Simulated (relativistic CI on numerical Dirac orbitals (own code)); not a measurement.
Radial parameters of Rf⁹⁴⁺

Computed by Dirac-Coulomb-Breit CI, orbitals from a KLI potential per configuration, a model potential for QED, unscaled Slater integrals (own radial code, finite nucleus).

Slater integrals F^k, G^k are unscaled and averaged over j, outside the closed core 1s2; ζ comes from projecting the Hamiltonian with its Breit term on Σ l·s of the shell.

- 2s2 2p5 3s: ζ(2p) = 3.9372e+07, G^1(2p,3s) = 245890 cm⁻¹; <r>(2p) = 0.04365, <r^2>(2p) = 0.002385, <r>(3s) = 0.1125, <r^2>(3s) = 0.01462 (bohr units).
- 2s2 2p5 3p: ζ(2p) = 3.9378e+07, F^2(2p,3p) = 610240, G^0(2p,3p) = 271280, G^2(2p,3p) = 274340, ζ(3p) = 1.1154e+07 cm⁻¹; <r>(2p) = 0.04366, <r^2>(2p) = 0.002386, <r>(3p) = 0.1151, <r^2>(3p) = 0.01553 (bohr units).
- 2s2 2p5 3d: ζ(2p) = 3.9411e+07, F^2(2p,3d) = 726970, G^1(2p,3d) = 663750, G^3(2p,3d) = 382360, ζ(3d) = 1.343e+06 cm⁻¹; <r>(2p) = 0.04365, <r^2>(2p) = 0.002385, <r>(3d) = 0.1045, <r^2>(3d) = 0.01259 (bohr units).

Averages of the first 10 configurations, taken without configuration mixing, which lowers the lowest level and can move excited configurations by several eV; other configurations of the list can lie among them:

| Configuration | Parity | States | Average energy above the lowest level (eV) |
| --- | --- | --- | --- |
| 2s2 2p6 | even | 1 | 2.4 |
| 2s2 2p5 3s | odd | 12 | 18563.1 |
| 2s2 2p5 3p | even | 36 | 20206.8 |
| 2s2 2p5 3d | odd | 60 | 21400.5 |
| 2s 2p6 3s | even | 4 | 24303.5 |
| 2s 2p6 3p | odd | 12 | 25935.3 |
| 2s2 2p5 4s | odd | 12 | 26417.6 |
| 2s 2p6 3d | even | 20 | 27130.2 |
| 2s2 2p5 4p | even | 36 | 27088.4 |
| 2s2 2p5 4d | odd | 60 | 27574.7 |

Time and hardware: the run behind this needed 1.2 s on one thread (processor not recorded).
